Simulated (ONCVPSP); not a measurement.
## An odd input for ONCVPSP 4.0.1 (No (Z = 102))

Command:

```bash
oncvpsp.x < No.dat > No.out
```

Input:

```
# ATOM AND REFERENCE CONFIGURATION
# atsym  z   nc   nv     iexc    psfile
  No 102.00   13    4  -116133      upf
#
#   n    l    f
    1    0    2.00
    2    0    2.00
    2    1    6.00
    3    0    2.00
    3    1    6.00
    3    2   10.00
    4    0    2.00
    4    1    6.00
    4    2   10.00
    4    3   14.00
    5    0    2.00
    5    1    6.00
    5    2   10.00
    5    3   14.00
    6    0    2.00
    6    1    6.00
    7    0    2.00
#
# PSEUDOPOTENTIAL AND OPTIMIZATION
# lmax
    3
#
#   l,   rc,      ep,       ncon, nbas, qcut
    0    1.85    0.00    3    7    6.70
    1    1.75    0.00    3    6    4.30
    2    1.45    0.46    4    7    7.40
    3    7.00    0.00    4    8   12.90
#
# LOCAL POTENTIAL
# lloc, lpopt,  rc(5),   dvloc0
    4    5    0.65    2.00
#
# VANDERBILT-KLEINMAN-BYLANDER PROJECTORs
# l, nproj, debl
    0    2    3.80
    1    3    1.50
    2    3    3.90
    3    3    2.20
#
# MODEL CORE CHARGE
# icmod, fcfact, rcfact
    1    0.45    0.00
#
# LOG DERIVATIVE ANALYSIS
# epsh1, epsh2, depsh
   -4.00    5.00    0.02
#
# OUTPUT GRID
# rlmax, drl
    6.00    0.01
#
# TEST CONFIGURATIONS
# ncnf
    4
# nvcnf
#   n    l    f
    4
    5    3   14.00
    6    0    2.00
    6    1    6.00
    7    0    1.00
#
    4
    5    3   14.00
    6    0    2.00
    6    1    6.00
    7    0    0.00
#
    4
    5    3   13.00
    6    0    2.00
    6    1    6.00
    7    0    0.00
#
    5
    5    3   14.00
    6    0    2.00
    6    1    6.00
    7    0    0.00
    7    1    1.00
#
```

This is an input that runs to its end, with one change: rc of l = 3 set to 7.00 bohr. The unchanged file is no sound one. Note: ghosts flagged at negative energy: s at -1156.1 eV, s at -32.0 eV, p at -497.0 eV, d at -141.0 eV, f at -81.0 eV; GHOST(+) flags only above 600 eV. A true bound ghost makes a file unfit for plane-wave use.

Q: How does the run end?

A: The program refuses the input: "test_data: must have rlmax>rcmax".

```
ONCVPSP  (Optimized Norm-Conservinng Vanderbilt PSeudopotential)
scalar-relativistic version 4.0.1

test_data: must have rlmax>rcmax
ERROR: test_data found   1 ERROR; stopping
```
